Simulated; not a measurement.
Reactions of C₂H₇AlO, SMILES `CC[O][AlH2]`.

Computed with an electronic-structure code on PBE0-D4/def2-TZVP structures; ΔE is electronic, products minus reactants. CCSD(T)/CBS adds triple-zeta CCSD(T) − MP2 to the extrapolated MP2 energy (def2 sets, frozen cores). This one scheme is used for every species. Double bonds are as drawn, so ΔE can hold a change between cis and trans. Triplets are unrestricted, without spin–orbit coupling. One conformer a species, not always the lowest.

(1) Order these by ΔE at CCSD(T)/CBS, lowest first. (Estimate.)
A. `CC[O][AlH2]` → `C[O][AlH2]` + `[CH2]` (triplet)
B. `CC[O][AlH2]` → `CO[CH2][AlH2]`
C. `CC[O][AlH2]` + `C=C[Si](N)(O)Cl` → `C=C[Si](N)(Cl)OC` + `C[O][AlH2]`
D. `CC[O][AlH2]` → `[AlH3]` + `CC=O`
E. `CC[O][AlH2]` + `C/C=C/S` → `C/C=C\[S][AlH2]` + `CCO`
F. `CC[O][AlH2]` + `C=NC(=N)O` → `C=NC(=N)OC` + `C[O][AlH2]`

Largest T1 diagnostic: 0.015, for `C=NC(=N)O`.

Results:

(1) E (+22.0 kJ/mol), F (+57.3 kJ/mol), C (+66.9 kJ/mol), B (+212.1 kJ/mol), D (+226.6 kJ/mol), A (+449.0 kJ/mol).

Wall times of runs on species here: PBE0-D4/def2-TZVP vibrational analysis (10 runs), 1.9 s to 3.3 min each. They ran on 2 to 4 threads of various AMD EPYC and Arm Neoverse processors (where recorded). Some shared hosts; development build.
